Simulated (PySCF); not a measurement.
Species: B10H10N2, charge 0, multiplicity 1, gas phase. Level: CAM-B3LYP-D3(BJ)/def2-SVP // B3LYP-D3(BJ)/def2-SVP (PySCF).  1 Ha = 27.2114 eV.

Relaxed geometry of the parent:
```xyz
22

N     -0.0013     1.1756     1.3603
B      0.0006     0.8710    -1.3289
N     -0.0005    -1.1757     1.3602
B      0.0012    -0.8709    -1.3289
B      0.9187     1.4472     0.1631
B      0.9196    -1.4467     0.1630
B     -0.9199     1.4465     0.1619
B     -0.9190    -1.4471     0.1618
B      1.1086     0.0003     1.2725
B      1.4148     0.0005    -0.7178
B     -1.1100    -0.0004     1.2715
B     -1.4139    -0.0004    -0.7199
H      0.0012     1.5511    -2.3147
H      0.0021    -1.5510    -2.3149
H      1.7144     2.3299     0.2965
H      1.7159    -2.3289     0.2964
H     -1.7165     2.3285     0.2944
H     -1.7151    -2.3296     0.2942
H      2.0076     0.0005     2.0540
H      2.4918     0.0009    -1.2365
H     -2.0102    -0.0007     2.0516
H     -2.4901    -0.0008    -1.2401
```

```
state (all at the geometry of the parent)  total energy (Ha)
-----------------------------------------  -----------------
parent, N electrons                               -363.61344
N − 1 electrons                                   -363.24543
N + 1 electrons                                   -363.72410
```

The lowest singlet excitation (Tamm–Dancoff, same level and geometry) is 2.47 eV; the HOMO lies at -9.42 eV against the vacuum level. Excitations are Tamm–Dancoff values on a coarser integration grid. The basis has no diffuse functions, so Rydberg states are missing or too high.

### Question
Work out the vertical ionisation energy, the vertical electron affinity and the fundamental gap. How much is the lowest singlet exciton bound, and how far is −ε(HOMO) from the ionisation energy?

### Answer
IE = E(N − 1) − E(N) = 0.36801 Ha = 10.01 eV. EA = E(N) − E(N + 1) = 0.11066 Ha = 3.01 eV. Both are measured against an electron at rest far away. Fundamental gap IE − EA = 7.00 eV. The basis has no diffuse functions, which puts the anion too high, so the affinity is too small and the gap too large. Exciton binding = fundamental gap − S1 = 7.00 − 2.47 = 4.53 eV for the lone molecule; screening in a film lowers it. IE − (−ε(HOMO)) = 10.01 − 9.42 = 0.59 eV, which is zero for the exact functional.
